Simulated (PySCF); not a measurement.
PySCF input file for HO₄S, SMILES [O]S(=O)(=O)O, multiplicity 2, PBE/def2-TZVP. Geometry optimised at TPSSh-D3(BJ)/def2-SVP. The isomer is the one that the SMILES or the coordinates give; other isomers of the formula were not compared. The values are those of a single conformer.

```python
import numpy as np
from pyscf import gto, scf, dft, lo
from pyscf.data import radii
from pyscf.prop.polarizability import uks as pol

mol = gto.M(
    atom='''
    O     0.38129711    0.87782769   -1.15267741
    S    -0.11033968    0.04432048    0.00000000
    O     0.38129718    0.87782770    1.15267738
    O    -1.49328728   -0.37501281    0.00000003
    O     0.73978046   -1.33003200   -0.00000001
    H     1.69273511   -1.11401224   -0.00000004
    ''',
    basis='def2-TZVP',
    charge=0,
    spin=1,
    max_memory=1600,
    verbose=4,
)
mf = dft.UKS(mol, xc='pbe').density_fit(auxbasis='def2-universal-jkfit')
mf.grids.level = 3
mf.conv_tol = 1e-10
mf.max_cycle = 100
mf.kernel()
fine, coarse = mf.grids, dft.Grids(mol).set(level=1).build(with_non0tab=True)
for _ in range(3):  # follow internal instabilities
    mf.grids = coarse
    mo, _, stable, _ = mf.stability(return_status=True, nroots=4)
    mf.grids = fine
    if stable:
        break
    mf.kernel(mf.make_rdm1(mo, mf.mo_occ))
mf.analyze()

# [left out here: the lines that compute and print the populations, bond orders and multipoles]
```

It prints:

```
PySCF version 2.14.0

[INPUT] verbose = 4
[INPUT] num. atoms = 6
[INPUT] num. electrons = 49
[INPUT] charge = 0
[INPUT] spin (= nelec alpha-beta = 2S) = 1
[INPUT] symmetry False subgroup None
[INPUT] Mole.unit = angstrom
[INPUT] Symbol           X                Y                Z      unit          X                Y                Z       unit  Magmom
[INPUT]  1 O      0.381297110000   0.877827690000  -1.152677410000 AA    0.720547109988   1.658853918660  -2.178244614873 Bohr   0.0
[INPUT]  2 S     -0.110339680000   0.044320480000   0.000000000000 AA   -0.208511775872   0.083753568909   0.000000000000 Bohr   0.0
[INPUT]  3 O      0.381297180000   0.877827700000   1.152677380000 AA    0.720547242269   1.658853937557   2.178244558181 Bohr   0.0
[INPUT]  4 O     -1.493287280000  -0.375012810000   0.000000030000 AA   -2.821903984497  -0.708671504104   0.000000056692 Bohr   0.0
[INPUT]  5 O      0.739780460000  -1.330032000000  -0.000000010000 AA    1.397982461705  -2.513396216908  -0.000000018897 Bohr   0.0
[INPUT]  6 H      1.692735110000  -1.114012240000  -0.000000040000 AA    3.198805759336  -2.105178033013  -0.000000075589 Bohr   0.0

nuclear repulsion = 273.873120791897
number of shells = 61
number of NR pGTOs = 255
number of NR cGTOs = 167
basis = def2-TZVP
ecp = {}


[settings echo left out]
init E= -700.465719634014
  alpha nocc = 25  HOMO = -0.366898296846146  LUMO = -0.0449463692641316
  beta  nocc = 24  HOMO = -0.379556038533896  LUMO = -0.366898296846144

WARN: HOMO -0.366898296846146 >= LUMO -0.366898296846144

cycle= 1 E= -699.041114439429  delta_E= 1.42  |g|= 0.89  |ddm|= 1.86
  alpha nocc = 25  HOMO = -0.202486217499552  LUMO = -0.0370399951417753
  beta  nocc = 24  HOMO = -0.216009074417415  LUMO = -0.18169291232617
  HOMO = -0.2024862175  LUMO = -0.181692912326  gap/eV = 0.56581
cycle= 2 E= -697.704617934073  delta_E= 1.34  |g|=  2.1  |ddm|= 1.67
  alpha nocc = 25  HOMO = -0.260797941942277  LUMO = -0.0291653595780588
  beta  nocc = 24  HOMO = -0.255227638392834  LUMO = -0.224212145480921
  HOMO = -0.255227638393  LUMO = -0.224212145481  gap/eV = 0.84397
cycle= 3 E= -699.185723522662  delta_E= -1.48  |g|= 0.554  |ddm|= 1.37
  alpha nocc = 25  HOMO = -0.304157600543338  LUMO = -0.0362865143266475
  beta  nocc = 24  HOMO = -0.297810044983209  LUMO = -0.271816377312465
  HOMO = -0.297810044983  LUMO = -0.271816377312  gap/eV = 0.70732
cycle= 4 E= -699.297633747303  delta_E= -0.112  |g|= 0.168  |ddm|= 0.46
  alpha nocc = 25  HOMO = -0.317152256324117  LUMO = -0.044112666051646
  beta  nocc = 24  HOMO = -0.307061726502252  LUMO = -0.278466495288216
  HOMO = -0.307061726502  LUMO = -0.278466495288  gap/eV = 0.77812
cycle= 5 E= -699.306784774346  delta_E= -0.00915  |g|= 0.0694  |ddm|= 0.159
  alpha nocc = 25  HOMO = -0.310709526501323  LUMO = -0.0381741714339583
  beta  nocc = 24  HOMO = -0.301229892202857  LUMO = -0.274427467856327
  HOMO = -0.301229892203  LUMO = -0.274427467856  gap/eV = 0.72933
cycle= 6 E= -699.308554431192  delta_E= -0.00177  |g|= 0.0258  |ddm|= 0.0604
  alpha nocc = 25  HOMO = -0.309977855418581  LUMO = -0.0388987143834143
  beta  nocc = 24  HOMO = -0.300440485846656  LUMO = -0.27142371572015
  HOMO = -0.300440485847  LUMO = -0.27142371572  gap/eV = 0.78959
cycle= 7 E= -699.308757571392  delta_E= -0.000203  |g|= 0.0118  |ddm|= 0.0211
  alpha nocc = 25  HOMO = -0.310569624560567  LUMO = -0.0387894135545821
  beta  nocc = 24  HOMO = -0.301087116693003  LUMO = -0.272285918720999
  HOMO = -0.301087116693  LUMO = -0.272285918721  gap/eV = 0.78372
cycle= 8 E= -699.308811365308  delta_E= -5.38e-05  |g|= 0.00165  |ddm|= 0.00837
  alpha nocc = 25  HOMO = -0.310663221035695  LUMO = -0.0388364205256835
  beta  nocc = 24  HOMO = -0.301202414002557  LUMO = -0.272317485464017
  HOMO = -0.301202414003  LUMO = -0.272317485464  gap/eV = 0.78600
cycle= 9 E= -699.308812673683  delta_E= -1.31e-06  |g|= 0.000499  |ddm|= 0.00199
  alpha nocc = 25  HOMO = -0.310637879085335  LUMO = -0.0388127886584471
  beta  nocc = 24  HOMO = -0.301168336894844  LUMO = -0.272262953920012
  HOMO = -0.301168336895  LUMO = -0.27226295392  gap/eV = 0.78656
cycle= 10 E= -699.308812785932  delta_E= -1.12e-07  |g|= 0.000143  |ddm|= 0.000478
  alpha nocc = 25  HOMO = -0.310640072278692  LUMO = -0.0388116403004091
  beta  nocc = 24  HOMO = -0.301166400273577  LUMO = -0.272257147650825
  HOMO = -0.301166400274  LUMO = -0.272257147651  gap/eV = 0.78666
cycle= 11 E= -699.308812798038  delta_E= -1.21e-08  |g|= 8.08e-05  |ddm|= 0.000305
  alpha nocc = 25  HOMO = -0.310641073100488  LUMO = -0.0388104813741847
  beta  nocc = 24  HOMO = -0.301166223862191  LUMO = -0.272258814775748
  HOMO = -0.301166223862  LUMO = -0.272258814776  gap/eV = 0.78661
cycle= 12 E= -699.308812785723  delta_E= 1.23e-08  |g|= 0.000192  |ddm|= 0.000141
  alpha nocc = 25  HOMO = -0.310640625482442  LUMO = -0.038809629961186
  beta  nocc = 24  HOMO = -0.30116487197447  LUMO = -0.272258954740427
[...]
pop of  0 O 3dxy      0.00174 | 0.00166
pop of  0 O 3dyz      0.00414 | 0.00424
pop of  0 O 3dz^2     0.00336 | 0.00314
pop of  0 O 3dxz      0.00272 | 0.00281
pop of  0 O 3dx2-y2    0.00159 | 0.00159
pop of  0 O 4dxy      0.00025 | 0.00026
pop of  0 O 4dyz      0.00050 | 0.00050
pop of  0 O 4dz^2     0.00050 | 0.00055
pop of  0 O 4dxz      0.00037 | 0.00037
pop of  0 O 4dx2-y2    0.00026 | 0.00027
pop of  0 O 4f-3      0.00007 | 0.00005
pop of  0 O 4f-2      0.00018 | 0.00023
pop of  0 O 4f-1      0.00023 | 0.00026
pop of  0 O 4f+0      0.00015 | 0.00018
pop of  0 O 4f+1      0.00013 | 0.00014
pop of  0 O 4f+2      0.00013 | 0.00020
pop of  0 O 4f+3      0.00007 | 0.00005
pop of  1 S 1s        0.99999 | 0.99999
pop of  1 S 2s        0.99978 | 0.99978
pop of  1 S 3s        0.51943 | 0.52454
pop of  1 S 4s        0.00752 | 0.00762
pop of  1 S 5s        0.00019 | 0.00019
pop of  1 S 2px       0.99992 | 0.99992
pop of  1 S 2py       0.99992 | 0.99992
pop of  1 S 2pz       0.99992 | 0.99992
pop of  1 S 3px       0.41226 | 0.42393
pop of  1 S 3py       0.41439 | 0.42747
pop of  1 S 3pz       0.41932 | 0.43493
pop of  1 S 4px       0.01037 | 0.01054
pop of  1 S 4py       0.01122 | 0.01141
pop of  1 S 4pz       0.01216 | 0.01263
pop of  1 S 5px       0.00327 | 0.00340
pop of  1 S 5py       0.00267 | 0.00274
pop of  1 S 5pz       0.00308 | 0.00316
pop of  1 S 6px       0.00032 | 0.00034
pop of  1 S 6py       0.00017 | 0.00017
pop of  1 S 6pz       0.00023 | 0.00023
pop of  1 S 3dxy      0.02024 | 0.02147
pop of  1 S 3dyz      0.01568 | 0.01673
pop of  1 S 3dz^2     0.01685 | 0.02147
pop of  1 S 3dxz      0.02371 | 0.02582
pop of  1 S 3dx2-y2    0.01715 | 0.01809
pop of  1 S 4dxy      0.00446 | 0.00451
pop of  1 S 4dyz      0.00411 | 0.00420
pop of  1 S 4dz^2     0.00322 | 0.00339
pop of  1 S 4dxz      0.00335 | 0.00342
pop of  1 S 4dx2-y2    0.00341 | 0.00346
pop of  1 S 4f-3      0.00113 | 0.00121
pop of  1 S 4f-2      0.00106 | 0.00088
pop of  1 S 4f-1      0.00062 | 0.00060
pop of  1 S 4f+0      0.00129 | 0.00012
pop of  1 S 4f+1      0.00037 | 0.00038
pop of  1 S 4f+2      0.00080 | 0.00082
pop of  1 S 4f+3      0.00063 | 0.00063
pop of  2 O 1s        0.99996 | 0.99997
pop of  2 O 2s        0.92019 | 0.91706
pop of  2 O 3s        0.00364 | 0.00404
pop of  2 O 4s        0.00103 | 0.00114
pop of  2 O 5s        0.00010 | 0.00011
pop of  2 O 2px       0.88884 | 0.79408
pop of  2 O 2py       0.84857 | 0.72596
pop of  2 O 2pz       0.83371 | 0.59149
pop of  2 O 3px       0.00179 | 0.00199
pop of  2 O 3py       0.00154 | 0.00166
pop of  2 O 3pz       0.00137 | 0.00139
pop of  2 O 4px       0.00032 | 0.00037
pop of  2 O 4py       0.00068 | 0.00078
pop of  2 O 4pz       0.00102 | 0.00111
pop of  2 O 3dxy      0.00174 | 0.00166
pop of  2 O 3dyz      0.00414 | 0.00424
pop of  2 O 3dz^2     0.00336 | 0.00314
pop of  2 O 3dxz      0.00272 | 0.00281
pop of  2 O 3dx2-y2    0.00159 | 0.00159
pop of  2 O 4dxy      0.00025 | 0.00026
pop of  2 O 4dyz      0.00050 | 0.00050
pop of  2 O 4dz^2     0.00050 | 0.00055
pop of  2 O 4dxz      0.00037 | 0.00037
pop of  2 O 4dx2-y2    0.00026 | 0.00027
pop of  2 O 4f-3      0.00007 | 0.00005
pop of  2 O 4f-2      0.00018 | 0.00023
pop of  2 O 4f-1      0.00023 | 0.00026
pop of  2 O 4f+0      0.00015 | 0.00018
pop of  2 O 4f+1      0.00013 | 0.00014
pop of  2 O 4f+2      0.00013 | 0.00020
pop of  2 O 4f+3      0.00007 | 0.00005
pop of  3 O 1s        0.99996 | 0.99997
pop of  3 O 2s        0.90161 | 0.90137
pop of  3 O 3s        0.00397 | 0.00423
pop of  3 O 4s        0.00114 | 0.00129
pop of  3 O 5s        0.00009 | 0.00011
pop of  3 O 2px       0.73118 | 0.73234
pop of  3 O 2py       0.85976 | 0.85965
pop of  3 O 2pz       0.87255 | 0.73957
pop of  3 O 3px       0.00111 | 0.00110
pop of  3 O 3py       0.00213 | 0.00225
pop of  3 O 3pz       0.00197 | 0.00211
pop of  3 O 4px       0.00150 | 0.00176
pop of  3 O 4py       0.00041 | 0.00043
pop of  3 O 4pz       0.00023 | 0.00023
pop of  3 O 3dxy      0.00455 | 0.00459
pop of  3 O 3dyz      0.00045 | 0.00045
pop of  3 O 3dz^2     0.00188 | 0.00200
pop of  3 O 3dxz      0.00388 | 0.00384
pop of  3 O 3dx2-y2    0.00515 | 0.00523
pop of  3 O 4dxy      0.00057 | 0.00059
pop of  3 O 4dyz      0.00010 | 0.00011
pop of  3 O 4dz^2     0.00022 | 0.00024
pop of  3 O 4dxz      0.00053 | 0.00056
pop of  3 O 4dx2-y2    0.00057 | 0.00059
pop of  3 O 4f-3      0.00035 | 0.00035
pop of  3 O 4f-2      0.00008 | 0.00009
pop of  3 O 4f-1      0.00003 | 0.00004
pop of  3 O 4f+0      0.00010 | 0.00012
pop of  3 O 4f+1      0.00019 | 0.00023
pop of  3 O 4f+2      0.00014 | 0.00014
pop of  3 O 4f+3      0.00035 | 0.00036
pop of  4 O 1s        0.99997 | 0.99997
pop of  4 O 2s        0.85326 | 0.85389
pop of  4 O 3s        0.00286 | 0.00292
pop of  4 O 4s        0.00091 | 0.00095
pop of  4 O 5s        0.00010 | 0.00011
pop of  4 O 2px       0.69848 | 0.69925
pop of  4 O 2py       0.79630 | 0.79991
pop of  4 O 2pz       0.94368 | 0.93567
pop of  4 O 3px       0.00371 | 0.00382
pop of  4 O 3py       0.00143 | 0.00148
pop of  4 O 3pz       0.00228 | 0.00239
pop of  4 O 4px       0.00053 | 0.00056
pop of  4 O 4py       0.00130 | 0.00135
pop of  4 O 4pz       0.00019 | 0.00019
pop of  4 O 3dxy      0.00308 | 0.00310
pop of  4 O 3dyz      0.00223 | 0.00227
pop of  4 O 3dz^2     0.00219 | 0.00223
pop of  4 O 3dxz      0.00012 | 0.00013
pop of  4 O 3dx2-y2    0.00280 | 0.00282
pop of  4 O 4dxy      0.00037 | 0.00038
pop of  4 O 4dyz      0.00037 | 0.00038
pop of  4 O 4dz^2     0.00030 | 0.00032
pop of  4 O 4dxz      0.00004 | 0.00005
pop of  4 O 4dx2-y2    0.00036 | 0.00038
pop of  4 O 4f-3      0.00008 | 0.00008
pop of  4 O 4f-2      0.00004 | 0.00004
pop of  4 O 4f-1      0.00015 | 0.00015
pop of  4 O 4f+0      0.00013 | 0.00013
pop of  4 O 4f+1      0.00017 | 0.00018
pop of  4 O 4f+2      0.00003 | 0.00003
pop of  4 O 4f+3      0.00026 | 0.00026
pop of  5 H 1s        0.30332 | 0.30353
pop of  5 H 2s        0.00477 | 0.00481
pop of  5 H 3s        0.00326 | 0.00327
pop of  5 H 2px       0.00042 | 0.00042
pop of  5 H 2py       0.00059 | 0.00060
pop of  5 H 2pz       0.00072 | 0.00071
In total            25.00000 | 24.00000
 [note: PySCF takes these on meta-Lowdin orbitals]
 ** Mulliken atomic charges   ( Nelec_alpha | Nelec_beta ) **
charge of  0O =     -0.57679  (     4.51913      4.05766 )
charge of  1S =      2.07577  (     6.93419      6.99004 )
charge of  2O =     -0.57679  (     4.51913      4.05766 )
charge of  3O =     -0.66267  (     4.39676      4.26591 )
charge of  4O =     -0.63310  (     4.31771      4.31539 )
charge of  5H =      0.37358  (     0.31307      0.31335 )
Dipole moment(X, Y, Z, Debye):  2.37661, -1.00711,  0.00001
Mulliken charges [-0.2355  0.7423 -0.2355 -0.2835 -0.3277  0.3399] spin [ 4.709e-01 -8.410e-02  4.709e-01  1.380e-01  4.600e-03 -4.000e-04]
lowdin charges [-0.1304  0.3829 -0.1304 -0.1679 -0.1399  0.1857] spin [ 0.4454 -0.0202  0.4454  0.1265  0.0033 -0.0005]
meta_lowdin charges [-0.5768  2.0758 -0.5768 -0.6627 -0.6331  0.3736] spin [ 4.615e-01 -5.580e-02  4.615e-01  1.309e-01  2.300e-03 -3.000e-04]
bond order O1-S2: Mayer 1.577, Wiberg (Lowdin) 2.051
bond order O1-O3: Mayer 0.280, Wiberg (Lowdin) 0.376
bond order S2-O3: Mayer 1.577, Wiberg (Lowdin) 2.051
bond order O1-O4: Mayer 0.102, Wiberg (Lowdin) 0.180
bond order S2-O4: Mayer 1.960, Wiberg (Lowdin) 2.404
bond order O3-O4: Mayer 0.102, Wiberg (Lowdin) 0.180
bond order O1-O5: Mayer 0.040, Wiberg (Lowdin) 0.115
bond order S2-O5: Mayer 1.131, Wiberg (Lowdin) 1.499
bond order O3-O5: Mayer 0.040, Wiberg (Lowdin) 0.115
bond order O4-O5: Mayer 0.031, Wiberg (Lowdin) 0.127
bond order O5-H6: Mayer 0.852, Wiberg (Lowdin) 1.020
dipole / D [ 2.3766 -1.0071  0.    ] traceless quadrupole (Buckingham) / D A [[ 4.3135 -4.8021  0.    ]
 [-4.8021 -2.3382  0.    ]
 [ 0.      0.     -1.9753]]
ESP charges [-0.2786  0.8813 -0.2786 -0.2906 -0.4447  0.4113]
Isotropic polarizability 36.3150068799
Polarizability anisotropy 5.22819209401
 [note: in bohr^3; PySCF takes this from the diagonal elements only, leaving out xy = 1.97, so it depends on the axes and is below the full anisotropy]
```

Self-consistency was reached.

Cost: roughly 4 core-minutes.
